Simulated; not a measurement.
Born–Oppenheimer molecular dynamics of C3H11NOSi (17 atoms, charge 0, multiplicity 1). It starts from a relaxed structure.

Method: RKS BHLYP/STO-3G.

| Item | Value |
| --- | --- |
| ensemble | NVE (velocity Verlet) |
| time step | 0.5 fs |
| steps asked | 245 |
| starting velocities drawn for | 1000 K |
| seed | 706474 |

Frames 10 fs apart, positions in Å, forces in eV/Å.

Velocities at 0 fs (Å/ps):

```
C 9.30 -2.54 -0.51
C 1.71 -0.40 -2.31
Si -2.70 6.28 -2.30
C 8.35 0.71 17.63
N -3.85 -1.75 -4.40
O -2.69 -6.60 2.72
H 15.76 26.29 7.20
H 4.60 19.13 8.44
H -26.09 -42.28 13.93
H -56.12 31.52 -15.23
H -25.24 0.63 -27.07
H -6.04 -18.46 -6.71
H 46.60 23.97 3.08
H 46.71 -11.02 -15.01
H -26.83 37.54 2.41
H -17.36 -80.92 -5.19
H -15.21 -6.01 -60.28
```

```xyz
17
Properties=species:S:1:pos:R:3:forces:R:3 time_fs=0 energy_less_start_eV=0.000 T=1000
C -1.498 -0.331 -0.450 0.00 0.00 0.00
C 0.028 -0.540 -0.292 0.01 0.00 0.00
Si 0.410 -1.689 1.149 -0.01 0.01 0.00
C 0.782 0.817 -0.097 -0.01 0.00 0.02
N 0.530 1.894 -1.111 0.00 0.00 0.00
O 0.407 1.321 1.205 0.01 0.00 -0.01
H -1.738 0.232 -1.356 0.00 0.00 0.00
H -1.899 0.215 0.406 0.00 0.00 0.00
H -2.016 -1.290 -0.516 0.00 0.00 0.00
H 0.411 -0.993 -1.211 0.00 0.00 0.00
H 0.026 -3.022 0.793 0.00 0.00 0.00
H -0.317 -1.300 2.318 0.00 0.00 0.00
H 1.815 -1.672 1.424 0.00 0.00 0.00
H 1.873 0.617 -0.148 0.00 0.00 0.00
H -0.505 1.962 -1.234 0.00 0.00 0.00
H 0.872 1.531 -2.029 0.00 0.00 0.00
H 0.800 2.248 1.189 0.00 -0.01 0.00
17
Properties=species:S:1:pos:R:3:forces:R:3 time_fs=10 energy_less_start_eV=0.702 T=640
C -1.456 -0.327 -0.422 -1.25 -0.09 -0.04
C 0.048 -0.529 -0.314 0.45 0.27 1.10
Si 0.401 -1.642 1.120 -2.53 -0.32 -0.19
C 0.832 0.790 -0.022 -1.31 1.50 -2.61
N 0.519 1.841 -1.158 -0.18 -1.49 0.28
O 0.398 1.289 1.235 -0.13 0.44 0.66
H -1.668 0.231 -1.327 -0.43 0.26 -0.21
H -1.833 0.234 0.438 -0.07 -0.07 -0.12
H -2.022 -1.286 -0.496 0.70 0.76 0.16
H 0.351 -0.897 -1.281 0.77 -0.61 -0.19
H -0.026 -2.893 0.657 0.15 -1.15 0.00
H -0.391 -1.367 2.292 0.21 0.25 -0.30
H 1.719 -1.554 1.391 2.63 -0.19 0.69
H 1.935 0.648 -0.094 -0.26 -0.21 0.16
H -0.519 2.089 -1.079 0.80 -0.37 0.43
H 0.466 1.141 -1.959 0.27 1.05 -0.08
H 0.506 2.283 1.113 0.18 -0.03 0.25
17
Properties=species:S:1:pos:R:3:forces:R:3 time_fs=20 energy_less_start_eV=1.295 T=336
C -1.460 -0.278 -0.420 0.18 -2.80 0.28
C 0.103 -0.516 -0.313 -1.87 0.67 0.96
Si 0.392 -1.631 1.095 -1.50 -0.37 1.83
C 0.800 0.826 -0.096 1.65 -2.15 3.30
N 0.527 1.737 -1.169 -1.99 3.52 -0.75
O 0.392 1.285 1.285 -0.16 0.07 -1.58
H -1.829 0.271 -1.281 0.24 0.04 -0.43
H -1.818 0.237 0.483 0.33 -0.10 -0.19
H -1.922 -1.316 -0.412 0.21 1.75 -0.24
H 0.613 -1.018 -1.101 -0.33 -0.14 -1.81
H 0.176 -2.978 0.736 -0.59 -0.52 -0.24
H -0.429 -1.228 2.222 0.26 -0.42 -0.39
H 1.704 -1.637 1.471 2.06 0.34 0.59
H 1.880 0.583 0.021 0.08 0.50 -0.57
H -0.374 2.138 -0.751 0.63 0.26 -1.63
H 0.230 1.285 -2.092 0.39 -0.16 1.49
H 0.310 2.302 1.268 0.41 -0.51 -0.61
17
Properties=species:S:1:pos:R:3:forces:R:3 time_fs=30 energy_less_start_eV=1.153 T=410
C -1.428 -0.288 -0.428 -2.13 -0.86 1.14
C 0.083 -0.519 -0.329 -0.29 -0.49 1.22
Si 0.400 -1.656 1.118 0.22 -0.70 0.67
C 0.831 0.804 -0.021 -1.08 1.57 -2.52
N 0.492 1.791 -1.179 0.24 -0.85 -1.45
O 0.381 1.268 1.259 0.30 1.35 -0.28
H -1.711 0.290 -1.304 0.04 0.18 -0.10
H -1.701 0.273 0.477 -0.45 -0.06 -0.39
H -2.074 -1.242 -0.452 1.62 1.63 0.09
H 0.321 -0.846 -1.305 1.47 -1.01 -1.12
H 0.092 -3.033 0.795 0.21 0.36 0.01
H -0.506 -1.257 2.178 0.40 -0.15 -0.34
H 1.775 -1.539 1.588 -0.64 -0.13 -0.29
H 1.949 0.735 -0.149 -0.65 -0.47 0.76
H -0.268 2.542 -1.090 0.47 -1.66 0.88
H 0.165 1.101 -1.937 0.27 1.81 0.79
H 0.425 2.269 1.068 0.00 -0.52 0.93
17
Properties=species:S:1:pos:R:3:forces:R:3 time_fs=40 energy_less_start_eV=0.868 T=556
C -1.440 -0.258 -0.411 -1.30 -2.24 -1.52
C 0.073 -0.570 -0.346 0.20 2.11 3.57
Si 0.410 -1.699 1.152 1.35 0.07 -0.11
C 0.786 0.848 -0.079 1.58 -1.86 -0.24
N 0.522 1.846 -1.202 -1.98 0.61 0.48
O 0.370 1.286 1.219 -1.13 0.49 0.67
H -1.599 0.323 -1.326 -0.54 -0.17 0.05
H -1.843 0.345 0.425 0.66 -0.60 -0.13
H -2.024 -1.251 -0.506 0.85 2.20 0.24
H 0.517 -0.938 -1.238 -0.07 -0.65 -1.36
H 0.087 -3.085 0.785 0.55 0.81 0.25
H -0.511 -1.325 2.178 0.07 -0.02 0.15
H 1.837 -1.481 1.641 -1.98 -0.63 -0.72
H 1.895 0.627 0.026 -0.72 0.50 -0.91
H -0.323 2.398 -0.780 1.35 -0.70 -0.96
H 0.033 1.306 -2.001 0.83 0.53 1.15
H 0.654 2.252 1.339 0.29 -0.46 -0.60
17
Properties=species:S:1:pos:R:3:forces:R:3 time_fs=50 energy_less_start_eV=0.964 T=507
C -1.457 -0.258 -0.471 -1.35 -1.75 1.85
C 0.093 -0.547 -0.257 -2.73 -0.48 -1.18
Si 0.411 -1.727 1.176 2.74 -0.37 0.26
C 0.786 0.804 -0.167 1.82 1.12 2.45
N 0.534 1.912 -1.168 -2.05 0.45 0.45
O 0.323 1.325 1.193 1.64 -0.61 -2.55
H -1.787 0.347 -1.342 0.92 -0.27 0.51
H -1.739 0.256 0.474 -0.36 0.02 -0.94
H -2.105 -1.212 -0.495 1.59 1.63 -0.05
H 0.395 -1.093 -1.116 0.90 -0.38 -1.46
H 0.321 -3.117 0.771 -0.54 0.56 -0.07
H -0.431 -1.433 2.261 -0.54 0.00 0.59
H 1.849 -1.673 1.633 -1.77 0.37 -0.55
H 1.926 0.677 -0.220 -1.49 -0.14 0.59
H -0.319 2.413 -0.726 1.10 -0.50 -0.72
H 0.094 1.483 -2.027 0.31 -0.07 0.25
H 1.066 1.993 1.327 -0.17 0.41 0.55
17
Properties=species:S:1:pos:R:3:forces:R:3 time_fs=60 energy_less_start_eV=1.031 T=472
C -1.461 -0.293 -0.445 -2.37 0.05 -1.57
C 0.003 -0.571 -0.285 2.39 1.03 2.58
Si 0.424 -1.749 1.205 0.04 0.86 -1.98
C 0.804 0.816 -0.110 0.77 0.01 -2.76
N 0.506 1.966 -1.122 1.60 -1.07 0.47
O 0.359 1.357 1.075 -1.14 0.42 3.55
H -1.527 0.328 -1.384 -0.68 -0.91 0.98
H -1.930 0.322 0.370 0.75 -0.97 -0.62
H -2.020 -1.279 -0.581 0.55 1.87 0.17
H 0.420 -1.002 -1.172 0.00 -0.73 -0.91
H 0.188 -3.034 0.654 0.26 -0.54 0.09
H -0.399 -1.635 2.332 -0.59 0.38 0.64
H 1.785 -1.554 1.596 0.09 -0.16 -0.02
H 1.940 0.580 -0.176 -1.85 0.54 0.12
H -0.330 2.545 -0.862 0.07 -1.04 0.29
H 0.327 1.521 -2.028 -0.44 -0.05 -0.91
H 1.128 1.761 1.557 0.56 0.31 -0.10
17
Properties=species:S:1:pos:R:3:forces:R:3 time_fs=70 energy_less_start_eV=1.009 T=484
C -1.508 -0.318 -0.470 -1.55 0.28 -0.72
C 0.034 -0.571 -0.255 -1.81 0.99 -0.32
Si 0.428 -1.753 1.196 -2.35 0.99 -1.11
C 0.778 0.844 -0.174 3.32 -2.71 2.48
N 0.547 1.945 -1.102 -0.80 0.80 0.52
O 0.373 1.417 1.119 0.41 -0.28 0.20
H -1.689 0.265 -1.443 0.45 -0.69 1.89
H -1.998 0.233 0.391 0.83 -0.62 -1.22
H -2.103 -1.264 -0.633 1.04 0.92 0.50
H 0.306 -1.063 -1.178 0.77 -0.28 -0.41
H 0.242 -3.054 0.704 0.06 -0.80 -0.24
H -0.421 -1.608 2.337 -0.03 0.23 -0.04
H 1.719 -1.537 1.544 2.38 0.20 0.74
H 1.908 0.585 -0.121 -1.77 0.54 -0.48
H -0.421 2.123 -0.795 -0.84 1.33 -0.23
H 0.406 1.662 -2.071 0.30 -1.03 -1.32
H 1.258 1.628 1.567 -0.41 0.11 -0.25
17
Properties=species:S:1:pos:R:3:forces:R:3 time_fs=80 energy_less_start_eV=1.139 T=418
C -1.541 -0.354 -0.498 -0.36 1.69 0.80
C 0.000 -0.542 -0.268 0.49 -1.15 -0.43
Si 0.424 -1.737 1.162 -2.19 0.92 0.62
C 0.802 0.776 -0.128 0.11 3.82 1.15
N 0.520 1.932 -1.117 2.75 -1.87 1.03
O 0.395 1.456 1.191 2.18 -1.72 -1.47
H -1.831 0.331 -1.389 0.82 -1.84 1.60
H -1.924 0.178 0.431 0.26 -0.86 -1.39
H -2.022 -1.354 -0.544 0.09 0.86 -0.36
H 0.473 -1.070 -1.097 -0.42 0.17 -0.75
H 0.385 -3.113 0.805 -0.60 -0.21 -0.30
H -0.453 -1.414 2.294 0.53 -0.52 -0.67
H 1.730 -1.598 1.567 1.70 0.62 0.46
H 1.950 0.619 -0.298 -2.27 -0.12 0.98
H -0.445 2.224 -1.071 -1.89 -0.01 0.11
H 0.680 1.475 -2.022 -0.34 0.12 -1.25
H 1.322 1.706 1.552 -0.86 0.07 -0.13
17
Properties=species:S:1:pos:R:3:forces:R:3 time_fs=90 energy_less_start_eV=1.141 T=417
C -1.516 -0.389 -0.454 -2.57 1.45 -1.98
C -0.012 -0.563 -0.315 0.62 1.99 1.35
Si 0.417 -1.702 1.133 -0.59 -0.10 0.61
C 0.730 0.889 -0.013 3.57 -4.70 -4.35
N 0.529 1.857 -1.141 0.96 1.08 0.67
O 0.473 1.410 1.206 -2.11 1.34 4.03
H -1.732 0.190 -1.446 0.28 -0.79 2.53
H -2.040 0.110 0.425 1.07 -0.62 -1.43
H -2.022 -1.348 -0.639 0.22 0.03 0.38
H 0.357 -0.847 -1.316 0.24 -0.29 0.73
H 0.166 -3.088 0.762 0.48 0.54 0.14
H -0.495 -1.431 2.265 0.78 -0.07 -0.95
H 1.783 -1.420 1.559 -0.60 -0.47 -0.25
H 1.828 0.492 -0.011 -1.45 1.39 -0.75
H -0.468 2.012 -1.244 -1.51 0.37 0.31
H 0.772 1.481 -2.066 0.72 -0.88 -0.20
H 1.252 1.965 1.526 -0.12 -0.24 -0.85
17
Properties=species:S:1:pos:R:3:forces:R:3 time_fs=100 energy_less_start_eV=1.124 T=426
C -1.538 -0.429 -0.461 -0.64 3.88 -0.12
C 0.014 -0.482 -0.276 -0.76 -2.80 -1.64
Si 0.399 -1.661 1.098 1.83 -0.81 1.28
C 0.735 0.811 -0.081 2.75 2.89 3.52
N 0.537 1.825 -1.158 -0.47 -0.18 0.33
O 0.473 1.398 1.334 0.57 -1.24 -3.86
H -1.801 0.281 -1.355 0.34 -2.12 1.83
H -1.996 0.084 0.450 0.57 -1.07 -1.36
H -1.980 -1.424 -0.580 0.10 0.20 -0.21
H 0.415 -0.906 -1.227 -0.23 0.18 0.73
H 0.186 -3.050 0.677 0.12 0.86 0.19
H -0.477 -1.372 2.210 0.32 -0.15 -0.23
H 1.850 -1.477 1.498 -1.93 -0.36 -0.45
H 1.897 0.734 -0.162 -2.10 -0.99 0.54
H -0.494 1.795 -1.332 -0.07 0.29 -0.51
H 0.953 1.240 -1.919 -0.32 0.69 -0.95
H 1.111 2.158 1.165 -0.10 0.74 0.91
17
Properties=species:S:1:pos:R:3:forces:R:3 time_fs=110 energy_less_start_eV=1.175 T=399
C -1.531 -0.400 -0.449 -2.36 0.10 -0.68
C -0.014 -0.504 -0.274 1.34 1.11 -0.42
Si 0.391 -1.635 1.087 2.41 -2.01 0.94
C 0.788 0.847 -0.003 0.59 -1.55 -3.06
N 0.521 1.802 -1.182 -0.18 0.82 0.37
O 0.505 1.364 1.311 -0.40 -1.11 0.06
H -1.991 0.157 -1.366 1.57 -0.69 2.16
H -2.026 -0.060 0.515 0.74 -0.11 -1.61
H -1.862 -1.436 -0.599 -0.30 0.13 0.07
H 0.507 -1.003 -1.129 -0.95 0.98 0.15
H 0.202 -2.969 0.578 -0.33 0.10 0.31
H -0.391 -1.375 2.210 -0.66 0.01 0.93
H 1.835 -1.627 1.472 -1.50 0.36 -0.46
H 1.872 0.406 -0.113 -1.53 2.01 0.40
H -0.498 1.775 -1.501 0.93 -0.33 1.06
H 1.013 1.466 -2.046 0.25 -0.27 0.70
H 0.588 2.357 1.319 0.37 0.42 -0.92
```

Of the whole run (122 fs, mean temperature of the second half 484 K): The conserved energy stayed within 0.75 meV per atom of its start (net change 0.32 meV per atom), so the integration is sound. Over the second half the temperature averaged 0.48 of the 1000 K drawn at the start: a run that starts near a minimum puts about half its kinetic energy into the potential. A run of 0.12 ps of so small a system gives no equilibrium averages. Limits of this set-up: minimal basis.

Run time: 13 min on 1 thread of Arm Neoverse V1 (shared host), peak memory 0.094 GiB.
